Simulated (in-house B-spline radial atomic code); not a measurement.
A calculation on Fr IV (Fr3+): its settings, and results tabulated from the run. Method: scalar-relativistic (X2C) LC-wPBE, spin-polarised, spherical fractional occupations, exact exchange averaged over the configuration, Fermi nucleus of rms radius 5.6951 fm. Calculated with an all-electron radial atomic-structure program (B-spline basis).

Command:
```bash
python run_scf.py task.json out
```
Settings (nuclear radius in fm, mass in u):
```
Z                87
configuration    [Xe] 4f14 5d10 6s2 6p4
hamiltonian      x2c
method           lc_wpbe
spin_polarised   True
nucleus          fermi
rms_radius       5.6951
atomic_mass      223.01973
speed_of_light   137.035999084
exact_exchange   averaged over the configuration
```

Output (hartree, bohr):
```
 radial grid: 77 intervals, B-splines of order 8, outer radius 51.8919 bohr

 iter        energy (Eh)    residual
    1      -24260.769371    1.13e+00
    2      -24262.930020    8.61e-02
    3      -24263.064187    3.45e-02
    4      -24263.079385    1.51e-02
    5      -24263.081449    2.89e-03
    6      -24263.081663    4.83e-04
    7      -24263.081669    8.83e-05
    8      -24263.081669    3.02e-05
    9      -24263.081669    3.82e-06
   10      -24263.081669    3.75e-07

 total energy                    -24263.08167
 kinetic                           28927.8337
 electron-nucleus                 -61892.6311
 Hartree                            9139.4458
 exact exchange                      -18.3317
 exchange-correlation               -419.3984

 orbital      occ     eigenvalue          <r>       <r^2>       <1/r>       r_max
 1s up      1.000     -3709.6793    0.0138944 0.000276348     126.661    0.007905
 1s down    1.000     -3709.6771    0.0138944 0.000276348     126.661    0.007905
 2s up      1.000      -679.4771    0.0612564  0.00451567     30.0728     0.05232
 2s down    1.000      -679.4763    0.0612564  0.00451566     30.0728     0.05232
 2p up      3.000      -578.4108    0.0564272  0.00391605     22.9939     0.04347
 2p down    3.000      -578.4091    0.0564272  0.00391606     22.9939     0.04347
 3s up      1.000      -168.6015     0.159836   0.0293864     10.6939      0.1485
 3s down    1.000      -168.6002     0.159836   0.0293863     10.6939      0.1485
 3p up      3.000      -139.9471     0.162422   0.0307205     8.84347      0.1492
 3p down    3.000      -139.9455     0.162422   0.0307205     8.84344      0.1492
 3d up      5.000      -111.2439     0.148337   0.0257428     8.07727       0.122
 3d down    5.000      -111.2425     0.148337   0.0257427     8.07727       0.122
 4s up      1.000       -41.7518     0.350144    0.138527     4.48123      0.3323
 4s down    1.000       -41.7496     0.350141    0.138523     4.48121      0.3323
 4p up      3.000       -32.3052     0.373746    0.158825     3.81304      0.3513
 4p down    3.000       -32.3030     0.373736    0.158814     3.81309      0.3513
 4d up      5.000       -21.5972     0.391483    0.176666     3.38956      0.3566
 4d down    5.000       -21.5946     0.391458    0.176641     3.38973      0.3566
 5s up      1.000        -9.3583      0.75135    0.631453      1.9032      0.7058
 5s down    1.000        -9.3519     0.751403    0.631472     1.90282      0.7059
 5p up      3.000        -6.5511     0.845986    0.804415     1.60388      0.7815
 5p down    3.000        -6.5450     0.845979    0.804218     1.60341      0.7819
 4f up      7.000       -10.1992     0.397436    0.186618     3.01724      0.3146
 4f down    7.000       -10.1963      0.39739    0.186571     3.01751      0.3146
 5d up      5.000        -3.3315      1.03323     1.21854     1.27499      0.9075
 5d down    5.000        -3.3188      1.02766     1.20343     1.28065      0.9069
 6s up      1.000        -2.2412      1.73297     3.35019    0.760101       1.578
 6s down    1.000        -2.1434      1.71155     3.27119    0.773771       1.561
 6p up      3.000        -1.5446      2.05579     4.71978    0.623685       1.863
 6p down    1.000        -1.4815      2.06376      4.7701    0.623614       1.857

 Slater integrals (Eh)
   F0(6s up,6s up)               0.518835
   F0(6s up,6s down)             0.521986
   F0(6s up,6p up)               0.471202
   G1(6s up,6p up)               0.303309
   F0(6s up,6p down)             0.470287
   F0(6s down,6s down)           0.525220
   F0(6s down,6p up)             0.473325
   F0(6s down,6p down)           0.472409
   G1(6s down,6p down)           0.299936
   F0(6p up,6p up)               0.437525
   F2(6p up,6p up)               0.241323
   F0(6p up,6p down)             0.436693
   F2(6p up,6p down)             0.240182
   F0(6p down,6p down)           0.435867
   F2(6p down,6p down)           0.239055
```

Run time, properties included: 4.9 s on 1 thread of Intel(R) Xeon(R) Platinum 8375C CPU @ 2.90GHz, with other jobs on the host.

One-electron X2C: radii and densities carry no picture-change correction, so inner-shell <1/r> comes out high (for 1s by about 2 % at Z = 33, 5 % at 54, 10 % at 75, 30 % at 118) and <r> low.
